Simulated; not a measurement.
CH6BClOSn. Total charge 0; spin multiplicity 1. Sn takes the def2 core potential. The bonds changed during the relaxation, so this is another structure than the one it started from.

```json
{"atom": "B1", "x (Å)": "-1.938", "y (Å)": "-0.674", "z (Å)": "-0.735"}
{"atom": "C2", "x (Å)": "-0.641", "y (Å)": "-0.434", "z (Å)": "0.108"}
{"atom": "Cl3", "x (Å)": "-1.961", "y (Å)": "1.290", "z (Å)": "-0.596"}
{"atom": "O4", "x (Å)": "0.545", "y (Å)": "-0.447", "z (Å)": "-0.375"}
{"atom": "Sn5", "x (Å)": "2.121", "y (Å)": "0.507", "z (Å)": "0.484"}
{"atom": "H6", "x (Å)": "-2.874", "y (Å)": "-1.112", "z (Å)": "-0.125"}
{"atom": "H7", "x (Å)": "-1.772", "y (Å)": "-1.003", "z (Å)": "-1.874"}
{"atom": "H8", "x (Å)": "-0.729", "y (Å)": "-0.171", "z (Å)": "1.173"}
{"atom": "H9", "x (Å)": "1.597", "y (Å)": "0.732", "z (Å)": "2.085"}
{"atom": "H10", "x (Å)": "3.379", "y (Å)": "-0.611", "z (Å)": "0.287"}
{"atom": "H11", "x (Å)": "2.272", "y (Å)": "1.922", "z (Å)": "-0.432"}
```

Problem. What are the harmonic wavenumbers in cm⁻¹ at PBE0-D4/def2-TZVP (finite differences of forces, unscaled)? (Estimate.)

Solution. The calculation gave: 43, 66, 142, 185, 309, 391, 478, 485, 496, 571, 685, 692, 696, 791, 815, 965, 996, 1036, 1194, 1380, 1507, 1978, 2005, 2013, 2551, 2630, 3021.

Problem. Is this a minimum?

Solution. Yes, all 27 modes are real.

Problem. Give the ideal-gas thermochemistry at 298.15 K and 1 bar (rigid rotor, harmonic oscillator; point group C1, symmetry number 1).

Solution. Zero-point energy 168.2 kJ/mol; H(298) − E = 191.6 kJ/mol; entropy 384.4 J/(mol·K), of which translation 174.9, rotation 121.3, vibration 88.2; G(298) − E = 77.0 kJ/mol. Modes under 100 cm⁻¹ are hindered rotations or soft bends, so the harmonic entropy is rough.

Wall times of runs on this molecule (11 atoms): PBE0-D4/def2-TZVP relaxation, 27 s; PBE0-D4/def2-TZVP vibrational analysis, 2.5 min. They ran on 4 threads of Intel Xeon Platinum 8488C. The hosts were shared, and the program was a development build.
